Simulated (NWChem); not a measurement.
AlH₄SO₂F; SMILES of its parts S.[OH][Al]([OH])[F]

```xyz
9

Al     0.1067    -0.5897     0.1291
F     -1.0743    -0.7006    -1.0581
O     -0.4071    -0.4881     1.7659
H     -0.2953    -1.2084     2.3881
O      1.6432    -1.2544    -0.1968
H      1.9175    -1.5311    -1.0718
S      0.2086     1.9330     0.0530
H     -1.0060     1.9817    -0.5398
H     -0.3118     1.8141     1.2996
```
Atoms are numbered in this order, from 1.

Level: PBE0/def2-SVP (NWChem), optimised geometry, unscaled harmonic frequencies. 

| frequency (cm⁻¹) | IR intensity (km/mol) |
|---|---|
| 88 | 5.6 |
| 115 | 15.8 |
| 137 | 35.3 |
| 177 | 51.8 |
| 213 | 23.1 |
| 233 | 17.7 |
| 253 | 55.4 |
| 286 | 17.6 |
| 330 | 273.1 |
| 423 | 73.0 |
| 464 | 11.8 |
| 594 | 137.4 |
| 634 | 173.2 |
| 689 | 71.4 |
| 906 | 140.2 |
| 925 | 136.8 |
| 1184 | 0.1 |
| 2682 | 34.3 |
| 2723 | 17.5 |
| 3981 | 86.2 |
| 3989 | 80.4 |

```yaml
zero_point_energy: 30.0 kcal/mol
thermal correction to the enthalpy at 298.15 K (with zero-point energy): 36.3 kcal/mol
heat capacity Cv: 29.1 cal/(mol K)
entropy at 298.15 K and 1 atm (symmetry number 1): 91.2 cal/(mol K)
dipole_moment: 2.10 D
```

Rigid rotor and harmonic oscillator; modes under 100 cm⁻¹ make the entropy uncertain.
